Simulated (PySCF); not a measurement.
C4H12AlN, SMILES C([N]([AlH2])CC)C, singlet, GFN2-xTB optimised geometry.

```
18

Al    -1.42    -0.35     0.00
H     -2.19     0.99     0.00
H     -2.19    -1.68     0.02
N      0.38    -0.35     0.00
C      1.15    -1.57    -0.18
C      1.33    -1.97    -1.65
C      1.12     0.89     0.13
C      1.81     1.37    -1.14
H      2.13    -1.47     0.31
H      0.60    -2.38     0.31
H      1.82    -2.94    -1.71
H      0.35    -2.02    -2.12
H      1.93    -1.24    -2.19
H      0.39     1.65     0.43
H      1.87     0.81     0.94
H      1.10     1.38    -1.97
H      2.19     2.38    -1.00
H      2.65     0.73    -1.40
```

Density from CAM-B3LYP/def2-SVP run with PySCF at that geometry.

Minimum of the electron density along straight lines between bonded atoms, close to the bond critical point (lines longer than 1.1 times the sum of covalent radii, or with two minima, are not listed):

```
bond    length / Å  ρ at the minimum / e bohr⁻³  ∇²ρ there / e bohr⁻⁵  position (fraction from the first atom)
------  ----------  ---------------------------  --------------------  ---------------------------------------
Al1–H2       1.542                        0.085                  0.30                                     0.51
Al1–H3       1.542                        0.085                  0.30                                     0.51
Al1–N4       1.795                        0.093                  0.64                                     0.42
N4–C5        1.457                        0.268                 -0.75                                     0.60
C5–C6        1.530                        0.247                 -0.58                                     0.50
N4–C7        1.453                        0.269                 -0.76                                     0.61
C7–C8        1.529                        0.247                 -0.58                                     0.50
C5–H9        1.096                        0.277                 -1.03                                     0.63
C5–H10       1.098                        0.278                 -1.03                                     0.63
C6–H11       1.088                        0.276                 -1.02                                     0.63
C6–H12       1.090                        0.275                 -1.01                                     0.63
C6–H13       1.086                        0.278                 -1.04                                     0.63
C7–H14       1.100                        0.277                 -1.03                                     0.63
C7–H15       1.099                        0.276                 -1.01                                     0.63
C8–H16       1.088                        0.276                 -1.02                                     0.63
C8–H17       1.088                        0.276                 -1.02                                     0.63
C8–H18       1.087                        0.277                 -1.02                                     0.63
```
